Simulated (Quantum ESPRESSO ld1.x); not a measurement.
The americium ion Am+, configuration [Rn] 5f6.5 6d0.5 7s1 (fractional occupations, a model configuration). All-electron calculation, Dirac Kohn-Sham, LDA (Slater exchange, Perdew-Zunger correlation), spin-unpolarised, spherical densities, point nucleus; open shells fill j = l - 1/2 first. Program: ld1.x of Quantum ESPRESSO 7.5.

X-ray form factor f0, the Fourier transform of the density (f0(0) = 94):

| sin(theta)/lambda (1/angstrom) | f0 (electrons) |
|---|---|
| 0.05 | 92.690 |
| 0.1 | 89.320 |
| 0.15 | 84.929 |
| 0.2 | 80.233 |
| 0.25 | 75.598 |
| 0.3 | 71.213 |
| 0.4 | 63.512 |
| 0.5 | 57.179 |
| 0.6 | 51.878 |
| 0.8 | 43.395 |
| 1 | 36.938 |
| 1.25 | 30.704 |
| 1.5 | 25.723 |
| 2 | 18.666 |

The run behind this took 0.94 s (wall time) on one thread (processor not recorded).
